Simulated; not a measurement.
Yb51+, configuration [Ar] 3d1 (the NIST ground configuration). All-electron calculation, scalar-relativistic Kohn-Sham, r2SCAN, spin-polarised, spherical densities, finite nucleus; open shells are filled with parallel spins first (spin-orbit coupling, left out, can overturn this in heavy ions); meta-GGA in the generalised Kohn-Sham scheme; Fermi nuclear charge, rms radius 5.3108 fm. Program: a radial shooting solver on a logarithmic mesh with Libxc functionals.

Radial electron density D(r) = 4 pi r^2 rho(r):

| r (bohr) | D(r) (e/bohr) | spin D(r) |
|---|---|---|
| 0.001106 | 7.052 | -0.0000631 |
| 0.001237 | 8.394 | -0.0000750 |
| 0.001373 | 9.849 | -0.0000878 |
| 0.001535 | 11.67 | -0.000104 |
| 0.001703 | 13.63 | -0.000121 |
| 0.001905 | 16.06 | -0.000142 |
| 0.002114 | 18.65 | -0.000164 |
| 0.002365 | 21.83 | -0.000192 |
| 0.002624 | 25.16 | -0.000220 |
| 0.002935 | 29.20 | -0.000254 |
| 0.003256 | 33.37 | -0.000289 |
| 0.003642 | 38.31 | -0.000329 |
| 0.004042 | 43.31 | -0.000370 |
| 0.004521 | 49.08 | -0.000415 |
| 0.005016 | 54.74 | -0.000457 |
| 0.00561 | 61.05 | -0.000502 |
| 0.006225 | 66.98 | -0.000539 |
| 0.006963 | 73.27 | -0.000571 |
| 0.007788 | 79.21 | -0.000586 |
| 0.008642 | 84.19 | -0.000574 |
| 0.009666 | 88.73 | -0.000515 |
| 0.01073 | 91.94 | -0.000387 |
| 0.012 | 94.12 | -0.000114 |
| 0.01331 | 94.85 | 0.000350 |
| 0.01489 | 94.27 | 0.00124 |
| 0.01652 | 92.61 | 0.00269 |
| 0.01848 | 90.00 | 0.00538 |
| 0.0205 | 87.34 | 0.00965 |
| 0.02293 | 84.93 | 0.0174 |
| 0.02545 | 83.83 | 0.0294 |
| 0.02846 | 84.60 | 0.0505 |
| 0.03158 | 87.54 | 0.0822 |
| 0.03533 | 93.12 | 0.136 |
| 0.0392 | 100.0 | 0.214 |
| 0.04384 | 108.1 | 0.340 |
| 0.04865 | 114.6 | 0.512 |
| 0.05441 | 118.7 | 0.776 |
| 0.06038 | 118.0 | 1.11 |
| 0.06753 | 111.8 | 1.59 |
| 0.07554 | 100.1 | 2.21 |
| 0.08382 | 86.13 | 2.89 |
| 0.09375 | 70.64 | 3.72 |
| 0.104 | 58.83 | 4.52 |
| 0.1164 | 51.39 | 5.32 |
| 0.1291 | 50.00 | 5.89 |
| 0.1444 | 52.95 | 6.21 |
| 0.1602 | 56.87 | 6.13 |
| 0.1792 | 58.66 | 5.62 |
| 0.1989 | 55.77 | 4.81 |
| 0.2224 | 47.44 | 3.72 |
| 0.2468 | 36.49 | 2.67 |
| 0.2761 | 24.10 | 1.67 |
| 0.3063 | 14.36 | 0.967 |
| 0.3426 | 7.039 | 0.467 |
| 0.3802 | 3.103 | 0.207 |
| 0.4252 | 1.068 | 0.0727 |
| 0.4718 | 0.3283 | 0.0232 |
| 0.5278 | 0.07376 | 0.00550 |
| 0.5856 | 0.01467 | 0.00117 |
| 0.655 | 0.001962 | 0.000171 |

D(r) has 3 maxima, at r = 0.0134, 0.0566, 0.178 bohr, and minima at 0.0259, 0.126 bohr, inside which lie 1.92, 10.57 electrons.

The run behind this needed 0.16 s of wall time on one thread (processor not recorded).
